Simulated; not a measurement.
Reactions of `F[SiH]([SiH3])S`.

Gas-phase electronic energies from the program, PBE0-D4/def2-TZVP geometries. CCSD(T)/CBS adds triple-zeta CCSD(T) − MP2 to the extrapolated MP2 energy (def2 sets, frozen cores). This one scheme is used for every species. Functionals use def2-TZVPP. One conformer a species, not always the lowest.

```tsv
reaction	B2PLYP (kcal/mol)	CCSD(T)/CBS(def2) (kcal/mol)
`F[SiH]([SiH3])S` + `OC=S` → `F[SiH]([SiH3])OC=S` + H₂S	-6.3	-6.1
`F[SiH]([SiH3])S` + `C=[N][Al]([OH])[SiH3]` → `C=[N][Al]([SiH3])[SiH3]` + `O[SiH](F)S`	1.8	1.6
`F[SiH]([SiH3])S` + `BN[Si](C)(O)F` → `BN[SiH]([SiH3])S` + `C[Si](O)(F)F`	-3.6	-4.2
`F[SiH]([SiH3])S` + `C#CO[SiH2]F` → `F[SiH2][SiH](F)S` + `C#CO[SiH3]`	6.3	6.8
`F[SiH]([SiH3])S` + H₂S → `F[SiH](S)S` + SiH₄	-16.2	-15.8
`F[SiH]([SiH3])S` + `O=CBCl` → `O=C[SiH](F)[SiH3]` + `SBCl`	-2.3	-1.8
`F[SiH]([SiH3])S` + ethane → `CC[SiH](F)[SiH3]` + H₂S	17.6	16.9
`F[SiH]([SiH3])S` + CH₃SH → `CS[SiH](F)[SiH3]` + H₂S	0.3	-0.3
`F[SiH]([SiH3])S` + CH₃OH → `CO[SiH](F)S` + SiH₄	-29.0	-27.8
`F[SiH]([SiH3])S` + H₂ → `F[SiH2][SiH3]` + H₂S	10.8	12.3
```

Largest T1 diagnostic: 0.018, for `OC=S`.

Wall-clock times of runs on species here: PBE0-D4/def2-TZVP vibrational analysis (21 runs), 0.15 s to 4.7 min each. They ran on 2 to 4 threads of various AMD EPYC, Arm Neoverse and Intel Xeon processors (where recorded). Some shared hosts; development build.
